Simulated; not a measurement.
Cartesian coordinates (Å):
```xyz
44

Ge     2.3026     0.0479     1.6662
Ge    -0.0471     2.3100     1.7105
Ge    -2.3201    -0.0500     1.6490
Ge     0.0353    -2.3295     1.6204
Ge     2.3705     0.0373    -1.6120
Ge     0.0793     2.3559    -1.5669
Ge    -2.2367     0.0356    -1.6384
Ge     0.0927    -2.3048    -1.6520
O      1.6146     1.6852     1.6643
O      1.0767    -1.0750     2.3195
O      2.7558    -0.5111     0.0440
O     -1.2317     1.1598     2.3639
O     -0.5343     2.7549     0.0495
O     -1.6321    -1.6849     1.5800
O     -2.7871     0.4548    -0.0023
O      0.5200    -2.8392    -0.0115
O      1.7273     1.6912    -1.5389
O      1.2327    -1.1210    -2.3295
O     -1.0220     1.1528    -2.2972
O     -1.5572    -1.6202    -1.6375
N      3.8212     0.1415     2.6708
H      4.2366    -0.7871     2.8128
H      3.6208     0.5445     3.5943
N     -0.0370     3.7216     2.8645
H     -0.9704     4.1422     2.9457
H      0.6136     4.4525     2.5507
N     -3.7529    -0.1309     2.7773
H     -4.4650    -0.7850     2.4305
H     -4.1951     0.7907     2.8796
N      0.1914    -3.8259     2.6518
H     -0.2609    -4.6298     2.2005
H     -0.2376    -3.6953     3.5756
N      3.8157     0.0894    -2.7220
H      4.2581    -0.8346    -2.7958
H      4.5221     0.7530    -2.3814
N      0.1894     3.9052    -2.5230
H     -0.7394     4.3004    -2.7122
H      0.6560     3.7427    -3.4236
N     -3.7094     0.1904    -2.7096
H     -4.4473    -0.4651    -2.4258
H     -3.4760    -0.0037    -3.6908
N      0.2410    -3.7794    -2.7174
H      0.1831    -3.5211    -3.7098
H     -0.4968    -4.4666    -2.5239
```
Charge 0, multiplicity 1.

**Question.** Estimate the HOMO, dipole moment, HOMO–LUMO gap, LUMO and vertical ionisation energy (Delta-SCF) that PBE0-D3(BJ)/def2-SVP // PBE-D3(BJ)/def2-SVP returns for this input.

**Answer.** 
| Property | Result |
|---|---|
| HOMO | -7.61 eV |
| dipole moment | 3.26 D |
| HOMO–LUMO gap | 6.70 eV |
| LUMO | -0.92 eV |
| vertical ionisation energy (Delta-SCF) | 8.74 eV |
